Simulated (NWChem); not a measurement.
Molecule: Al$_{2}$H$_{2}$O$_{2}$F$_{4}$; SMILES of its parts [OH][Al]([F])[F].[OH][Al]([F])[F]

```xyz
10

Al     0.0000     1.4024     0.0000
Al     0.0000    -1.4024     0.0000
O     -0.1187     0.0000     1.2031
H     -0.5801     0.0000     2.0576
F      1.4329     2.2596     0.0640
F     -1.4329     2.2596    -0.0640
O      0.1187     0.0000    -1.2031
H      0.5801     0.0000    -2.0576
F      1.4329    -2.2596     0.0640
F     -1.4329    -2.2596    -0.0640
```
Atoms are numbered in this order, from 1.

All runs: NWChem. Medium grid unless said otherwise, to which SCAN and Minnesota functionals are sensitive. Geometry: optimised at PBE-D3(BJ)/def2-SVP. Total energies of different functionals are on different scales.

| level | energy (Ha) | highest occupied level (eV) | orbital gap (eV) |
|---|---|---|---|
| B3LYP/def2-SVP | -1035.8515 | -10.34 | 9.20 |
| PBE/def2-SVP | -1034.9944 | -8.58 | 6.91 |
| MPW1K/def2-SVP | -1035.6291 | -12.34 | 12.12 |
| PW6B95/def2-SVP | -1036.8504 | -10.92 | 10.01 |
| RPBE/def2-SVP | -1035.6727 | -8.51 | 6.86 |
| LC-BLYP (range parameter 0.33 per bohr)/def2-SVP | -1034.6099 | -12.84 | 13.68 |
| M06-2X/def2-SVP | -1035.6099 | -12.77 | 12.63 |
| OLYP/def2-SVP | -1035.6338 | -8.50 | 6.81 |
| CAM-B3LYP/def2-SVP | -1035.6958 | -12.20 | 12.26 |
| B97-2/def2-SVP | -1035.6486 | -10.41 | 9.63 |
| TPSSh/def2-SVP | -1035.8065 | … | … |

What belongs in the gaps?


- TPSSh/def2-SVP, highest occupied level (eV): -9.58
- TPSSh/def2-SVP, orbital gap (eV): 8.45
